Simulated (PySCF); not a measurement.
C₄H₁₆Al₂N₂, singlet, geometry from GFN2-xTB (such geometries of metal compounds can be far from the true shape). Base run: TPSS/6-31G in PySCF.

PySCF was given this input:
```python
from pyscf import gto, scf, dft

mol = gto.Mole()
mol.atom = '''
    Al    1.235544    0.024870   -0.443319
    Al   -1.227737   -0.129151    0.446881
    N    -0.111168    1.484782   -0.050720
    C    -1.264660    2.304348    0.328792
    C     0.909506    2.439134   -0.490828
    H    -1.010079    2.990488    1.143631
    H    -1.625470    2.893580   -0.521080
    H    -2.089199    1.663893    0.670655
    H     0.559846    3.022882   -1.349046
    H     1.174340    3.131776    0.315255
    H     1.821860    1.906736   -0.792627
    H     2.416124    0.134186    0.569885
    H     1.497488   -0.031744   -1.980554
    N     0.111296   -1.486479    0.050778
    C     0.581113   -2.221292    1.216139
    C    -0.238076   -2.360366   -1.059630
    H    -0.188513   -2.903212    1.594619
    H     1.481787   -2.801004    0.985260
    H     0.822565   -1.496441    1.999505
    H     0.626330   -2.944324   -1.394869
    H    -1.043668   -3.050574   -0.785371
    H    -0.580671   -1.734340   -1.889143
    H    -1.486153   -0.119648    1.985725
    H    -2.406281   -0.265657   -0.565394
'''
mol.basis = '6-31g'
mol.charge = 0
mol.spin = 0
mol.verbose = 4
mol.build()

mf = dft.RKS(mol)
mf.xc = 'tpss'
mf.kernel()
```

The base run was repeated with changes; each row names its change, and settings that it needs were set with it.

```
change                                           ΔE vs base (mEh)  fitting functions  dipole (D)
-----------------------------------------------  ----------------  -----------------  ----------
base                                                        0.000                  -        0.45
auxbasis = default (with mf = mf.density_fit())            -0.220               1012        0.45
auxbasis = def2-tzvp-ri                                   -10.309                922        0.45
auxbasis = def2-universal-jfit                             -0.306                572        0.45
auxbasis = def2-universal-jkfit                            -0.184                998        0.45
auxbasis = even-tempered beta=2.0                         -11.242                830        0.44
auxbasis = def2-svp-ri                                    -55.917                636        0.44
auxbasis = even-tempered beta=3.0                         -17.062                546        0.44
auxbasis = cc-pvtz-jkfit                                   -0.094               1196        0.45
auxbasis = cc-pvqz-jkfit                                   -0.050               1748        0.45
```

A fitting set is made for a task (jfit for Coulomb, jkfit for Coulomb and exchange, ri for correlation) and for a family of orbital bases.
